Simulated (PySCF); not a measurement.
Species: C₇H₁₀N₂.
Atom-mapped SMILES: `[CH3:1][c:2]1[cH:3][cH:4][cH:5][cH:6][c:7]1[NH:8][NH2:9]`

Cartesian coordinates in Å at the GFN2-xTB level; atoms count from 1:
```
atom  x, y, z in Å
C1     0.7804    2.1505    0.0750
C2     0.7438    0.6500    0.0325
C3     1.9152   -0.0837    0.0337
C4     1.9081   -1.4696   -0.0051
C5     0.7000   -2.1381   -0.0463
C6    -0.4861   -1.4290   -0.0495
C7    -0.4852   -0.0339   -0.0106
N8    -1.6621    0.6719   -0.0146
N9    -2.9426    0.1128   -0.0537
H10    0.3016    2.5773   -0.8072
H11    0.2675    2.5287    0.9603
H12    1.8089    2.5004    0.1046
H13    2.8598    0.4412    0.0653
H14    2.8376   -2.0177   -0.0035
H15    0.6729   -3.2177   -0.0765
H16   -1.4227   -1.9677   -0.0831
H17   -1.6483    1.6760    0.0174
H18   -3.0940   -0.4950    0.7522
H19   -3.0646   -0.4471   -0.8984
```

Probes without a nucleus sit at each ring's centroid and 1 Å off its mean plane on both sides; NICS is minus the shielding there, NICSzz its component along the normal. Level: GIAO PBE0/pcSseg-1 (PySCF, non-relativistic, gas phase) on the GFN2-xTB geometry, one conformer.

Ring bond lengths (Å), with Mayer bond orders in brackets: C2–C3 1.382 (1.49), C3–C4 1.386 (1.42), C4–C5 1.381 (1.44), C5–C6 1.382 (1.46), C6–C7 1.396 (1.33), C7–C2 1.407 (1.29).

Task: Give the NICS values of each ring in ppm.

Result: 
```
             ring                                              type  NICS(0)  NICS(1), two faces  NICS(1)zz, two faces  rms pucker (Å)  centre to ring atoms, mean (Å)
C2–C3–C4–C5–C6–C7  6-membered carbocycle; formal bonds all aromatic     -8.6       -10.6 / -10.6         -25.7 / -25.7            0.00                            1.39
```

Task: What do they say, and how far can they be read as aromaticity?

Result: 
- C2–C3–C4–C5–C6–C7: mean NICS(1)zz -25.7 ppm, shielded, aromatic by this magnetic criterion (flat ring, no four-coordinate atom).

Task: And the bond-length index? Use HOMA with the parameters of Krygowski (1993).

Result: 
- C2–C3–C4–C5–C6–C7: HOMA 0.98 = 1 − EN − GEO, with mean bond length 1.389 Å, EN = α(Ropt − mean)² = 0.000 and GEO = α × variance = 0.023. The geometric and the magnetic index point the same way.

Task: How shielded are the nuclei of the rings and their hydrogens (means over atoms taken as equivalent)?

Result: 
```tsv
atoms	environment	σ isotropic (ppm)
C2	substituted aromatic carbon	67.0
C3	aromatic CH carbon	50.9
C4	aromatic CH carbon	66.1
C5	aromatic CH carbon	53.5
C6	aromatic CH carbon	79.1
C7	aromatic carbon bearing nitrogen	36.1
H13	aromatic hydrogen	24.39
H14	aromatic hydrogen	24.89
H15	aromatic hydrogen	24.29
H16	aromatic hydrogen	25.25
```

The PBE0/pcSseg-1 NMR shielding run behind this (19 atoms in its input) took 92 s of wall time on one thread (processor not recorded).
